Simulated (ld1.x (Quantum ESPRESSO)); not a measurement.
**Building the RRKJ potential for O (LDA (PZ), scalar-relativistic).**

```
Element                 : oxygen (O)
Generator               : ld1.x (Quantum ESPRESSO) 7.5
Type                    : norm-conserving RRKJ (Kleinman–Bylander form)
Functional              : LDA (PZ)
Relativity              : scalar-relativistic
Frozen core             : [He]
Valence charge          : 6
Reference configuration : 2s2 2p4
Partial waves           : 2p (bound): rc 1.50 bohr; 3d channel at 0.05 Ry: rc 1.40 bohr; 2s (bound): rc 0.30 bohr
Local potential         : the s channel
Core correction         : none
rho0                    : 0.005
```

All-electron outer shells of the reference configuration (LDA (PZ), scalar-relativistic, ld1.x):

| shell | level (eV) | outermost node (bohr) | outermost maximum (bohr) |
| --- | --- | --- | --- |
| 1s | -510.89 | – | 0.13 |
| 2s | -23.75 | 0.28 | 0.88 |
| 2p | -9.20 | – | 0.82 |

(1) Does the generator finish with these settings?

Answers

(1) No. ld1.x (Quantum ESPRESSO) 7.5 stopped with "run_pseudo: Errors in PS-KS equation": the pseudo-atom solver did not find the valence states with the expected number of nodes, which is the usual sign of a ghost state. Before that it printed "Warning: n=1, l=0 expected 0 nodes, found 1".

Time and hardware: the run behind this lasted 0.64 s of wall time on one thread (processor not recorded).
